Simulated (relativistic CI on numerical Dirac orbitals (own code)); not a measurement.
# Level scheme of Po78+

These numbers are calculated, not measured: Dirac-Coulomb-Breit CI, separate exchange-only KLI orbitals for each configuration, a model potential for QED, unscaled Slater integrals (own radial code, finite nucleus).

Configuration list (outside the closed core 1s2): 2s²2p², 2s2p³, 2p⁴, 2s²2p3s, 2p³3s, 2p³3p, 2s²2p3p, 2p³3d, 2s²2p3d, 2s2p²3s, 2s2p²3p, 2s2p²3d, 2s²2p4s, 2s²2p4p, 2s²2p4d, 2s²2p4f, 2s²3s², 2s²3s3p, 2s2p²4s, 2s²3s3d, 2s²2p5s, 2s²3p², 2s²2p5p, 2s2p²4p, 2s²2p5d, 2s²2p5f, 2s²2p5g, 2s2p²4d, 2s²3p3d, 2s2p²4f, 2s2p3s², 2s²3d², 2s2p3s3p, 2s2p3s3d, 2s2p3p², 2s2p3p3d. Levels of other configurations are missing.

The lowest level is 2s²2p² ³P0, with 68 % of that term; Hund's rules for 2s²2p² give ³P with J = 0, in agreement.

```csv
No.,Configuration,Term,J,E (Ry),%,Next component (%),Landé g,jj configuration (%)
1,2s²2p²,³P,0,0.00,68,32 ¹S,,2p1/2^2 (100)
2,2s²2p²,³P,1,188.53,100,,1.458,2p1/2 2p3/2 (100)
3,2s²2p²,¹D,2,189.85,66,34 ³P,1.118,2p1/2 2p3/2 (100)
4,2s2p³,³P°,2,216.24,49,25 ⁵S°,1.467,2s 2p3/2 (100)
5,2s2p³,¹P°,1,224.01,32,30 ³D°,1.110,2s 2p3/2 (100)
6,2s²2p²,³P,2,381.00,65,34 ¹D,1.282,2p3/2^2 (99)
7,2s²2p²,¹S,0,386.61,67,32 ³P,,2p3/2^2 (99)
8,2s2p³,⁵S°,2,402.38,51,46 ³D°,1.536,2s 2p1/2 2p3/2^2 (100)
9,2s2p³,³D°,3,405.82,100,,1.280,2s 2p1/2 2p3/2^2 (100)
10,2s2p³,³P°,0,411.80,100,,,2s 2p1/2 2p3/2^2 (100)
11,2s2p³,³S°,1,413.78,54,44 ³D°,1.293,2s 2p1/2 2p3/2^2 (100)
12,2s2p³,¹D°,2,414.32,74,21 ³D°,1.032,2s 2p1/2 2p3/2^2 (100)
13,2s2p³,³P°,1,414.74,65,33 ¹P°,1.271,2s 2p1/2 2p3/2^2 (100)
14,2p⁴,³P,2,443.62,67,32 ¹D,1.290,2p3/2^2 (99)
15,2p⁴,¹S,0,449.42,65,34 ³P,,2p3/2^2 (99)
16,2s2p³,³P°,2,600.16,51,20 ⁵S°,1.430,2s 2p3/2^3 (100)
17,2s2p³,¹P°,1,607.83,35,26 ³D°,1.137,2s 2p3/2^3 (100)
18,2p⁴,³P,1,633.85,100,,1.458,2p1/2 2p3/2^3 (100)
19,2p⁴,¹D,2,635.19,68,32 ³P,1.110,2p1/2 2p3/2^3 (100)
20,2p⁴,³P,0,829.04,66,34 ¹S,,2p3/2^4 (100)
21,2s²2p3s,³P°,0,1037.06,100,,,2p1/2 3s (100)
22,2s²2p3s,³P°,1,1037.34,67,33 ¹P°,1.287,2p1/2 3s (100)
23,2s²2p3p,³D,1,1045.04,74,22 ¹P,0.620,2p1/2 3p1/2 (100)
24,2s²2p3p,³P,0,1049.59,67,32 ¹S,,2p1/2 3p1/2 (99)
25,2s2p²3s,⁵P,1,1062.73,40,32 ³S,1.977,2s 2p1/2^2 3s (100)
26,2s2p²3s,³P,0,1066.27,67,32 ¹S,,2s 2p1/2^2 3s (99)
27,2s2p²3p,³P°,1,1071.51,33,20 ⁵D°,1.311,2s 2p1/2^2 3p1/2 (100)
28,2s2p²3p,³P°,0,1071.62,53,40 ⁵D°,,2s 2p1/2^2 3p1/2 (100)
29,2s²2p3p,³D,2,1102.79,51,32 ¹D,1.135,2p1/2 3p3/2 (100)
30,2s²2p3p,³P,1,1102.87,49,30 ³S,1.492,2p1/2 3p3/2 (100)
31,2s²2p3d,³F°,2,1108.29,75,20 ¹D°,0.734,2p1/2 3d3/2 (100)
32,2s²2p3d,³D°,1,1110.37,50,33 ¹P°,0.824,2p1/2 3d3/2 (100)
33,2s²2p3d,³P°,2,1123.37,46,34 ³D°,1.284,2p1/2 3d5/2 (96)
34,2s²2p3d,³F°,3,1123.77,45,32 ¹F°,1.085,2p1/2 3d5/2 (100)
35,2s2p²3p,³P°,2,1128.77,36,18 ⁵P°,1.474,2s 2p1/2^2 3p3/2 (96)
36,2s2p²3p,³D°,1,1129.18,29,27 ³P°,1.144,2s 2p1/2^2 3p3/2 (100)
37,2s2p²3d,³D,1,1134.14,48,34 ⁵F,0.477,2s 2p1/2^2 3d3/2 (100)
38,2s2p²3d,³D,2,1134.57,30,16 ³F,1.089,2s 2p1/2^2 3d3/2 (99)
39,2s2p²3d,³D,3,1148.91,39,16 ⁵D,1.315,2s 2p1/2^2 3d5/2 (100)
40,2s2p²3d,³D,2,1150.38,26,25 ³F,1.038,2s 2p1/2^2 3d5/2 (99)
41,2s²2p3s,³P°,2,1230.42,99,1 2p³3s ³P°,1.458,2p3/2 3s (99)
42,2s²2p3s,¹P°,1,1231.23,66,33 ³P°,1.113,2p3/2 3s (99)
43,2s²2p3p,³P,1,1240.17,49,28 ³S,1.442,2p3/2 3p1/2 (97)
44,2s²2p3p,³D,2,1240.26,48,33 ¹D,1.131,2p3/2 3p1/2 (98)
45,2s2p²3s,⁵P,2,1248.74,83,9 ³P,1.707,2s 2p1/2 2p3/2 3s (99)
46,2s2p²3s,³P,1,1251.30,64,21 ⁵P,1.527,2s 2p1/2 2p3/2 3s (99)
47,2s2p²3s,³D,3,1251.82,64,36 ⁵P,1.401,2s 2p1/2 2p3/2 3s (100)
48,2s2p²3s,³P,2,1254.23,37,37 ³D,1.189,2s 2p1/2 2p3/2 3s (100)
49,2s2p²3p,⁵P°,1,1257.13,39,30 ⁵D°,1.841,2s 2p1/2 2p3/2 3p1/2 (100)
50,2s2p²3p,⁵D°,2,1257.98,45,26 ³D°,1.309,2s 2p1/2 2p3/2 3p1/2 (100)
51,2s2p²3s,³P,0,1259.24,100,,,2s 2p1/2 2p3/2 3s (100)
52,2s2p²3s,³D,1,1259.28,47,45 ¹P,0.823,2s 2p1/2 2p3/2 3s (100)
53,2s2p²3s,³P,1,1259.96,74,13 ⁵P,1.493,2s 2p1/2 2p3/2 3s (100)
54,2s2p²3s,¹D,2,1260.15,39,37 ³P,1.183,2s 2p1/2 2p3/2 3s (99)
55,2s2p²3p,³D°,3,1260.33,32,29 ³F°,1.181,2s 2p1/2 2p3/2 3p1/2 (100)
56,2s2p²3p,³P°,2,1264.17,44,16 ³D°,1.436,2s 2p1/2 2p3/2 3p1/2 (100)
57,2s2p²3p,³P°,0,1266.91,50,27 ⁵D°,,2s 2p1/2 2p3/2 3p1/2 (100)
58,2s2p²3p,³D°,1,1266.96,59,15 ³P°,0.883,2s 2p1/2 2p3/2 3p1/2 (100)
59,2s2p²3p,³F°,2,1267.12,44,24 ³D°,0.897,2s 2p1/2 2p3/2 3p1/2 (100)
60,2s2p²3p,¹P°,1,1271.73,29,28 ³D°,1.116,2s 2p1/2 2p3/2 3p1/2 (99)
61,2p³3s,³P°,2,1286.18,48,23 ⁵S°,1.464,2p3/2 3s (98)
62,2p³3s,¹P°,1,1287.05,32,27 ³D°,1.123,2p3/2 3s (98)
63,2p³3p,³P,1,1294.11,32,19 ⁵P,1.453,2p3/2 3p1/2 (98)
64,2p³3p,³D,2,1294.15,25,21 ¹D,1.134,2p3/2 3p1/2 (98)
65,2s²2p3p,³D,3,1294.80,99,1 2p³3p ³D,1.300,2p3/2 3p3/2 (99)
66,2s²2p3p,¹P,1,1294.86,54,37 ³S,1.308,2p3/2 3p3/2 (99)
67,2s²2p3p,³P,2,1297.55,65,34 ¹D,1.296,2p3/2 3p3/2 (99)
68,2s²2p3p,¹S,0,1299.97,66,32 ³P,,2p3/2 3p3/2 (99)
69,2s²2p3d,³D°,2,1302.51,51,23 ¹D°,1.019,2p3/2 3d3/2 (98)
70,2s²2p3d,³F°,3,1303.19,53,35 ¹F°,1.046,2p3/2 3d3/2 (98)
```

Energies count from the lowest computed level; ° marks odd parity. Filled j subshells are mostly left out of the jj labels.

The mean weight of the leading LS term, summed over parents, in these 70 levels is 57 %, and that of the leading jj configuration (from the same eigenvectors) 99 %, so the LS labels are nominal.

At this charge energies of transitions that change n are usually good to better than 1 %, and those within a shell (Δn = 0) to a few per cent.

LS names give the leading component of a level, which can be under half, so a name can repeat, a term be missing and a line seem to break the LS rules.

The calculation behind this took 3.4 s (wall time) on one thread (processor not recorded).
